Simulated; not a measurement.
Values are calculated unless marked as measured or tabulated.
Task: Pa2+, 89 electrons, occupied as [Rn] 5f2 6d1. Code: a radial shooting solver on a logarithmic mesh with Libxc functionals. Model: scalar-relativistic Kohn-Sham, r2SCAN, spin-polarised, spherical densities, finite nucleus; open shells are filled with parallel spins first (spin-orbit coupling, left out, can overturn this in heavy ions); meta-GGA in the generalised Kohn-Sham scheme; Fermi nuclear charge, rms radius 5.6995 fm. Some entries of the table are withheld. Estimate them.

| orbital | occ. | eigenvalue (hartree) | <r^2> (bohr^2) |
|---|---|---|---|
| 1s down | 1 | -4153.780 | 0.0002702 |
| 1s up | 1 | -4153.779 | 0.0002702 |
| 2s up | 1 | -775.1379 | 0.004040 |
| 2s down | 1 | -775.1373 | 0.004040 |
| 2p up | 3 | -646.7150 | 0.003592 |
| 2p down | 3 | -646.7145 | 0.003592 |
| 3s up | 1 | -195.8429 | 0.02584 |
| 3s down | 1 | -195.8348 | 0.02584 |
| 3p up | 3 | -159.9553 | 0.02761 |
| 3p down | 3 | -159.9469 | 0.02761 |
| 3d up | 5 | -128.1309 | 0.02300 |
| 3d down | 5 | -128.1242 | 0.02300 |
| 4s up | 1 | -50.19045 | 0.1197 |
| 4s down | 1 | -50.18590 | 0.1197 |
| 4p up | 3 | -38.41704 | 0.1392 |
| 4p down | 3 | -38.41387 | 0.1392 |
| 4d up | 5 | -26.29774 | 0.1525 |
| 4d down | 5 | -26.29392 | 0.1525 |
| 4f up | 7 | -13.40855 | 0.1540 |
| 4f down | 7 | -13.40108 | 0.1539 |
| 5s up | 1 | -11.45940 | 0.5233 |
| 5s down | 1 | -11.43301 | 0.5220 |
| 5p up | 3 | -7.86117 | 0.6639 |
| 5p down | 3 | -7.82380 | 0.6619 |
| 5d up | 5 | -3.97661 | 0.9367 |
| 5d down | 5 | -3.92697 | 0.9332 |
| 6s up | 1 | -2.20751 | 2.571 |
| 6s down | 1 | -2.15257 | 2.583 |
| 6p up | 3 | -1.33912 | 3.834 |
| 6p down | 3 | -1.28424 | 3.826 |
| 5f up | 2 | -0.56290 | 2.927 |
| 7s up | 0 | -0.53248 | (1) |
| 6d up | 1 | -0.52409 | 8.676 |
| 5f down | 0 | -0.49497 | 2.850 |
| 7s down | 0 | -0.45327 | (2) |
| 6d down | 0 | -0.44993 | 8.689 |
| 7p up | 0 | -0.35600 | 23.22 |

Result: 
(1) 7s up <r^2> (bohr^2): 14.21
(2) 7s down <r^2> (bohr^2): 15.18

Cost: the run behind this needed 0.25 s on one thread (processor not recorded).
